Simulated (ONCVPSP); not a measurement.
# Pseudopotential generation for lead (Pb): ONCV, PBEsol, fully relativistic.

- Element: lead (Pb)
- Generator: ONCVPSP 4.0.1
- Type: optimised norm-conserving Vanderbilt (ONCV)
- Functional: PBEsol
- Relativity: fully relativistic
- Frozen core: [Xe] 4f14 5d10
- Valence charge: 4
- Reference configuration: 6s2 6p1.75 (charge +0.25)
- Partial waves: 6s: rc 1.60 bohr, ncon 5, nbas 8, qcut 4 1/bohr, 2 projectors, debl 1.5 Ha; 6p: rc 1.60 bohr, ncon 4, nbas 7, qcut 5.9 1/bohr, local; d scattering state at 0.12 Ha: rc 1.70 bohr, ncon 4, nbas 8, qcut 6 1/bohr, 2 projectors, debl 0.8 Ha
- Local potential: the p channel
- Core correction: polynomial model core, fcfact 0.55

Open shells are filled in proportion to 2j + 1.

All-electron outer shells of the reference configuration (PBEsol, scalar-relativistic, ld1.x):

| shell | level (eV) | outermost node (bohr) | outermost maximum (bohr) |
| --- | --- | --- | --- |
| 5p | -87.59 | 0.49 | 0.88 |
| 5d | -22.93 | 0.52 | 1.07 |
| 6s | -13.77 | 1.01 | 1.95 |
| 6p | -4.99 | 1.18 | 2.60 |

(1) Does this generation succeed?

## Answers

(1) No. ONCVPSP 4.0.1 stopped with "optimize: ERROR ps0norm > uunorm, code will stop": the continuity conditions at rc already need more norm inside rc than the all-electron wave has, so norm conservation cannot be met. It happened in the s channel.

Timing: the ONCVPSP run behind this lasted 0.43 s of wall time on one thread (processor not recorded). Launch command: `oncvpspr.x < Pb.dat > Pb.out`.
